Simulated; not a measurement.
Ideal-gas functions of `[BH2][Al]1[SiH2][S]1` at 800 K and 1 bar, from a frequency run at PBE0-D4/def2-TZVP.

Molar mass 101.98 g/mol, point group Cs (symmetry number 1), electronic degeneracy 1, moments of inertia 79.125, 228.166, 297.175 u Å². Harmonic wavenumbers (cm⁻¹, unscaled): 94, 114, 193, 357, 385, 432, 491, 540, 598, 643, 671, 840, 947, 1135, 2206, 2219, 2583, 2674.

Use S(trans) = R[1.5 ln M + 2.5 ln T − 1.1517]; rotational temperatures θ = 24.2544 K / I; S(rot) = R[ln(√π/σ · √(T³/θAθBθC)) + 1.5]; for each mode x = 1.438777 ν̃/T, S = R[x/(eˣ − 1) − ln(1 − e⁻ˣ)] and H = RT x/(eˣ − 1); 1 cm⁻¹ = 0.0119627 kJ/mol; R = 8.31446 J/(mol·K).

Q: By hand: the entropy, in J/(mol·K).

A: Translation 187.1. Rotation: θ = 0.3065, 0.1063, 0.0816 K, giving 125.3. Vibration, mode by mode: 23.10, 21.50, 17.15, 12.14, 11.53, 10.62, 9.61, 8.88, 8.10, 7.55, 7.24, 5.63, 4.82, 3.69, 0.80, 0.78, 0.45, 0.40, in all 154.0. Electronic 0.0. Sum 466.4 J/(mol·K).

Q: By hand: H − E and G − E in kJ/mol, counted from the electronic energy.

A: Zero-point energy ½ × 17122 × 0.0119627 = 102.4; thermal vibration 59.1; translation, rotation and pV give 4 RT = 26.6. H − E = 188.1 kJ/mol, and G − E = 188.1 − 800 × 466.4/1000 = -185.0 kJ/mol.

Vibration gives 33 % of the entropy, 44.6 J/(mol·K) of it from the modes under 150 cm⁻¹: soft modes count most, and the harmonic formula is weakest for them.

Wall times of runs on this molecule (8 atoms): PBE0-D4/def2-TZVP relaxation, 33 s; PBE0-D4/def2-TZVP vibrational analysis, 2 min. They ran on 2 threads of Arm Neoverse V2. The hosts were shared, and the program was a development build.
